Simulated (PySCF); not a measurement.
Spinor energies of At (astatine, neutral)

Start: [Xe] 4f14 5d10 6s2 6p5; 6p1/2 filled at m_j = +1/2; 6p3/2 filled at m_j = -3/2, -1/2, +1/2, +3/2. Calculated with PySCF 2.14 in x2c-TZVPPall-2c: generalised Hartree-Fock with the X2C-1e Hamiltonian and a Gaussian nucleus; one run each with spin-orbit coupling (SO) screened by Boettger's factors, then bare. This is a chosen level, not necessarily the ground level.

| spinor shell | electrons | ε, screened SO (eV) | ε, bare SO (eV) | weight of nominal j (bare SO) | rms radius, bare SO (bohr) |
| --- | --- | --- | --- | --- | --- |
| 1s1/2 | 2 | -96241.1 | -96238.3 | 1.000 | 0.0172 |
| 2s1/2 | 2 | -17606.9 | -17606.0 | 1.000 | 0.0694 |
| 2p1/2 | 2 | -16906.5 | -16964.4 | 1.000 | 0.0584 |
| 2p3/2 | 4 | -14302.4 | -14286.0 | 1.000 | 0.0673 |
| 3s1/2 | 2 | -4371.6 | -4371.3 | 1.000 | 0.177 |
| 3p1/2 | 2 | -4055.5 | -4068.4 | 1.000 | 0.169 |
| 3p3/2 | 4 | -3460.8 | -3457.0 | 1.000 | 0.186 |
| 3d3/2 | 4 | -2952.1 | -2962.5 | 1.000 | 0.162 |
| 3d5/2 | 6 | -2827.4 | -2820.9 | 1.000 | 0.168 |
| 4s1/2 | 2 | -1071.1 | -1071.0 | 1.000 | 0.386 |
| 4p1/2 | 2 | -931.27 | -934.55 | 1.000 | 0.387 |
| 4d3/2 | 4 | -554.04 | -556.44 | 1.000 | 0.428 |
| 4d5/2 | 6 | -525.20 | -523.69 | 1.000 | 0.440 |
| 4f5/2 | 6 | -227.09 | -228.88 | 1.000 | 0.451 |
| 4f7/2 | 8 | -220.59 | -219.19 | 1.000 | 0.455 |
| 5s1/2 | 2 | -212.94 | -212.93 | 1.000 | 0.843 |
| 5p1/2 | 2 | -160.49 | -161.18 | 1.000 | 0.896 |
| 5p3/2 | 4 | -130.11 | -129.91 | 1.000 | 0.979 |
| 5d3/2 | 4 | -52.572 | -52.940 | 1.000 | 1.17 |
| 5d5/2 | 6 | -48.347 | -48.132 | 1.000 | 1.22 |
| 6s1/2 | 2 | -25.729 | -25.733 | 0.998 | 2.13 |
| 6p1/2 | 1 | -13.839 | -13.923 | 1.000 | 2.52 |
| 6p3/2 | 4 | -9.382 | -9.367 | 0.999 | 2.90 |

(1) Where does 4p3/2 lie, and what is the 4p spin-orbit splitting (bare SO)?

| quantity | screened SO | bare SO |
| --- | --- | --- |
| E (hartree) | -22897.77878 | -22900.59130 |
| M_J | 1/2 | 1/2 |
| ⟨J²⟩ | 0.764 | 0.764 |
| ⟨L²⟩ | 2.302 | 2.323 |
| ⟨S²⟩ | 1.030 | 1.050 |

Each row is a mean over spinors that exchange with the open shell spreads, by up to 1.018 eV (6s1/2).

Breit and QED terms are absent; they matter most for the inner s and p1/2 levels.

Densities and radii are taken from the X2C orbitals without a picture-change correction, which distorts them close to the nucleus.

Answers

(1) At -779.77 eV, 154.78 eV above 4p1/2.
